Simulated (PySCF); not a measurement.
Isomers of C2H8N2Si, mass 88.046 u with the commonest isotopes. Method: PBE0-D3(BJ)/def2-SVP geometry optimisation, gas phase (PySCF 2.14.0). One conformer each, none proved a minimum here; rigid rotors.

**Question.** Order these by radius of gyration √(Σ m r²/M), smallest first.
A. `[CH3:1]/[CH:2]=[N:3]/[SiH2:4][NH2:5]` with C2–N3–Si4–N5 124°, N3–Si4–N5–H -73° and 66°
B. `[CH2:1]1[CH2:2][NH:3][SiH2:4][NH:5]1` with N5–C1–C2–N3 -40°, C1–C2–N3–Si4 31°, C2–N3–Si4–N5 -12°, N3–Si4–N5–C1 -12°
C. `[CH2:1]=[CH:2][SiH:3]([NH2:4])[NH2:5]` with C1–C2–Si3–N4 -21°, C2–Si3–N4–H -46° and 170°, C2–Si3–N5–H -51° and 91°

**Answer.** B (1.445 Å), C (1.659 Å), A (1.929 Å).

**Question.** Order these by dipole moment, smallest first.
A. `[CH3:1]/[CH:2]=[N:3]/[SiH2:4][NH2:5]` with C2–N3–Si4–N5 124°, N3–Si4–N5–H -73° and 66°
B. `[CH2:1]1[CH2:2][NH:3][SiH2:4][NH:5]1` with N5–C1–C2–N3 -40°, C1–C2–N3–Si4 31°, C2–N3–Si4–N5 -12°, N3–Si4–N5–C1 -12°
C. `[CH2:1]=[CH:2][SiH:3]([NH2:4])[NH2:5]` with C1–C2–Si3–N4 -21°, C2–Si3–N4–H -46° and 170°, C2–Si3–N5–H -51° and 91°

**Answer.** C (0.52 D), B (0.81 D), A (1.72 D).

**Question.** Order these by out-of-plane moment Σ m c² = (Ia + Ib − Ic)/2, largest first.
A. `[CH3:1]/[CH:2]=[N:3]/[SiH2:4][NH2:5]` with C2–N3–Si4–N5 124°, N3–Si4–N5–H -73° and 66°
B. `[CH2:1]1[CH2:2][NH:3][SiH2:4][NH:5]1` with N5–C1–C2–N3 -40°, C1–C2–N3–Si4 31°, C2–N3–Si4–N5 -12°, N3–Si4–N5–C1 -12°
C. `[CH2:1]=[CH:2][SiH:3]([NH2:4])[NH2:5]` with C1–C2–Si3–N4 -21°, C2–Si3–N4–H -46° and 170°, C2–Si3–N5–H -51° and 91°

**Answer.** C (21.42 u·Å²), A (11.03 u·Å²), B (8.03 u·Å²).

```json
{"SMILES": "C1CN[SiH2]N1", "point group": "C2", "Ia (u·Å²)": "79.45", "Ib (u·Å²)": "112.48", "Ic (u·Å²)": "175.87", "κ": "-0.07", "μa (D)": "0.81", "μb (D)": "0.00", "μc (D)": "0.01"}
{"SMILES": "C/C=N/[SiH2]N", "point group": "C1", "Ia (u·Å²)": "36.97", "Ib (u·Å²)": "301.75", "Ic (u·Å²)": "316.66", "κ": "-0.99", "μa (D)": "1.01", "μb (D)": "0.96", "μc (D)": "1.01"}
{"SMILES": "C=C[SiH](N)N", "point group": "C1", "Ia (u·Å²)": "89.04", "Ib (u·Å²)": "174.67", "Ic (u·Å²)": "220.86", "κ": "-0.64", "μa (D)": "0.11", "μb (D)": "0.05", "μc (D)": "0.50"}
```

Run times: 3 timed runs behind this (PBE0-D3(BJ)/def2-SVP geometry optimisation; inputs of 13 atoms) took 21 to 39 s of wall time each, on one thread of Arm Neoverse V2 or Intel Xeon Platinum 8488C (where recorded). Some hosts were shared with other jobs.
